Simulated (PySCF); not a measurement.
# NMR parameters of Zr(C5H4Et)Cl3

Zr(C5H4Et)Cl3, C7H9Cl3Zr, point group C1.

Bonds: Zr1-C2, Zr1-C5, Zr1-C6, Zr1-C7, Zr1-C8, Zr1-Cl18, Zr1-Cl19, Zr1-Cl20, C2-C3, C2-C5, C2-C8, C3-C4, C5-C6, C6-C7, C7-C8. C3 carries H9, H10; C4 carries H11, H12, H13; C5 carries H14; C6 carries H15; C7 carries H16; C8 carries H17.

GIAO calculations in PySCF 2.14 on the PBE0-D3(BJ)/def2-SVP structure: isolated species, scalar relativity only through the core potential, equivalent atoms averaged; basis pcSseg-1 (def2-TZVP on Zr).

Task: Give the isotropic shieldings (ppm) with KT2, PBE0.

Result: 
```csv
atoms,environment,KT2,PBE0
Cl18/Cl19/Cl20,chlorine bonded to Zr,456,493
C2,"carbon bonded to 3 C, Zr",50.8,43.0
C5/C8,"carbon bonded to 2 C, Zr, H",70.2,61.8
C6/C7,"carbon bonded to 2 C, Zr, H",72.0,64.1
C3,"carbon bonded to 2 C, 2 H",153.9,157.3
C4,"carbon bonded to C, 3 H",162.3,164.5
H14/H17,"hydrogen on a carbon bonded to 2 C, Zr",24.76,24.65
H15/H16,"hydrogen on a carbon bonded to 2 C, Zr",24.85,24.76
H9/H10,hydrogen on a carbon bonded to 2 C,28.62,28.80
H11/H12/H13,hydrogen on a carbon bonded to C,29.88,29.96
HOMO–LUMO gap (eV),–,3.81,5.75
```

Task: And the chemical shifts, against references computed in the same way?

Result: 
| atoms | nucleus, reference | KT2 | PBE0 |
| --- | --- | --- | --- |
| Cl18/Cl19/Cl20 | 35Cl, HCl | 487 | 450 |
| C2 | 13C, TMS | 132.4 | 141.4 |
| C5/C8 | 13C, TMS | 113.0 | 122.6 |
| C6/C7 | 13C, TMS | 111.2 | 120.3 |
| C3 | 13C, TMS | 29.3 | 27.2 |
| C4 | 13C, TMS | 20.9 | 19.9 |
| H14/H17 | 1H, TMS | 6.42 | 6.61 |
| H15/H16 | 1H, TMS | 6.33 | 6.50 |
| H9/H10 | 1H, TMS | 2.56 | 2.47 |
| H11/H12/H13 | 1H, TMS | 1.30 | 1.30 |

Task: Which part of the shielding of Cl18/Cl19/Cl20 depends on the functional?

Result: Diamagnetic: KT2 1151, PBE0 1149 ppm; paramagnetic: KT2 -696, PBE0 -656 ppm. The diamagnetic part, set mainly by inner electrons, hardly moves; the paramagnetic part goes with low-lying magnetically allowed excitations and carries the spread.

Zr is described by an effective core potential, so it has no shielding of its own here; spin–orbit effects on the atoms bonded to it, which can be large, are absent, and the values of these neighbours are rough. The averaged Cl atoms aren't alike in the static structure (σ from 432 to 471 ppm); the average presumes fast exchange among these sites.

Wall time of the runs with 20 atoms in the input: PBE0/pcSseg-1 Zr:def2-TZVP NMR shielding, 90 s; KT2/pcSseg-1 Zr:def2-TZVP NMR shielding, 1.9 min. They ran on one thread of Arm Neoverse V2. Each time covers all that its run computed. The hosts were shared with other jobs, which can slow a run.
